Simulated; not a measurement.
Results of a calculation; reference values are marked as such.
Ar, 18 electrons, occupied as [Ne] 3s1 3p6 4s1 (not the ground configuration).

Level of theory: Dirac Kohn-Sham, PBE, spin-unpolarised, spherical densities, finite nucleus; Fermi nuclear charge, rms radius 3.4274 fm (a radial shooting solver on a logarithmic mesh with Libxc functionals).

Energy parts (eV):
part                      energy
total                 -14374.621
kinetic                14461.566
electron-nucleus      -34184.179
Hartree                 6176.996
exchange-correlation    -829.004

Orbitals (lengths in bohr, moments of r in powers of bohr):
| orbital | occ. | eigenvalue (eV) | <1/r> |
|---|---|---|---|
| 1s1/2 | 2 | -3129.482 | 17.70 |
| 2s1/2 | 2 | -306.1754 | 3.560 |
| 2p1/2 | 2 | -240.5726 | 3.475 |
| 2p3/2 | 4 | -238.3366 | 3.446 |
| 3s1/2 | 1 | -31.4613 | 1.018 |
| 3p1/2 | 2 | -16.9844 | 0.8842 |
| 3p3/2 | 4 | -16.7842 | 0.8786 |
| 4s1/2 | 1 | -2.2498 | 0.2475 |

The highest occupied level is 4s1/2 at -2.250 eV. The density falls to 0.001 e/bohr^3 at r = 4.44 bohr.

Run time: the calculation behind this took 0.08 s (wall time) on one thread (processor not recorded).
